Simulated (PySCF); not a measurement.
**Functional dependence of a UV spectrum**

Compound: tetrahydrofurfuryl alcohol, C₅H₁₀O₂.
InChI=1S/C5H10O2/c6-4-5-2-1-3-7-5/h5-6H,1-4H2/t5-/m0/s1

Linear-response calculations in the def2-SVPD basis (PySCF; singlets by full response, triplets Tamm–Dancoff, core orbitals frozen in the response; HF means time-dependent Hartree–Fock). 'Strongest' is the level of largest summed f among the singlets computed (10 roots, of which the last may lack a degenerate partner); it can jump between rows when another state enters that window. S1 is the lowest singlet of each run and needn't be the same state throughout; f(S1) is that of one state. One conformer (not necessarily the lowest) at the PBE0-D3(BJ)/def2-SVP geometry, without solvent, vibrations or thermal averaging.

```
functional                               kind  S1 (eV)  f(S1)  strongest (eV)  T1 (eV)  HOMO (eV)  gap (eV)  ionisation energy, ΔSCF (eV)
       LDA                                LDA     5.67  0.002            6.91     5.61      -5.88      5.65                          8.93
       PBE                                GGA     5.64  0.002            6.91     5.57      -5.76      5.63                          8.79
      PBE0  global hybrid, 25% exact exchange     6.75  0.004            8.18     6.62      -7.31      7.88                          9.30
 BHandHLYP  global hybrid, 50% exact exchange     7.55  0.006            9.07     7.37      -8.84      9.90                          9.63
 CAM-B3LYP             range-separated hybrid     7.04  0.005            8.56     6.88      -8.78      9.98                          9.58
   wB97X-D             range-separated hybrid     7.30  0.006            8.83     7.19      -9.24     11.46                          9.49
   LC-wPBE             range-separated hybrid     7.65  0.006            9.26     7.40     -10.07     12.36                          9.76
        HF                       Hartree–Fock     8.91  0.010           10.78     8.52     -11.22     13.79                   not settled
```

**Question.** What does B3LYP (global hybrid, 20% exact exchange) give?

**Answer.** S1 (eV) 6.48, f(S1) 0.004, strongest (eV) 7.86, T1 (eV) 6.38, HOMO (eV) -7.09, gap (eV) 7.37, ionisation energy, ΔSCF (eV) 9.29. S1 runs from 5.64 eV (PBE) to 8.91 eV (HF), a spread of 3.27 eV, while the orbital gap spreads over 8.2 eV. Along PBE (0%), B3LYP (20%), PBE0 (25%), BHandHLYP (50%), HF (100%) S1 rises with the share of exact exchange. −ε(HOMO) comes closest to its own ΔSCF ionisation energy with wB97X-D (-0.25 eV) and misses most with LDA (-3.05 eV). 'Not settled' means that the ion's SCF failed to converge or may have ended in another state than the lowest.

Run times: 9 timed runs behind this (inputs of 17 atoms) took 34 s to 3.3 min of wall time each (median 2.3 min), on one thread of Intel Xeon Platinum 8488C (where recorded). For example: TDDFT HF/def2-SVPD, 34 s; TDDFT B3LYP/def2-SVPD, 2 min; TDDFT BHandHLYP/def2-SVPD, 2.2 min; TDDFT PBE0/def2-SVPD, 2.5 min; TDDFT wB97X-D/def2-SVPD, 3.1 min; TDDFT LC-wPBE/def2-SVPD, 3.3 min. The times give a sense of scale, and aren't a controlled comparison. Some hosts were shared, so the times are rough.
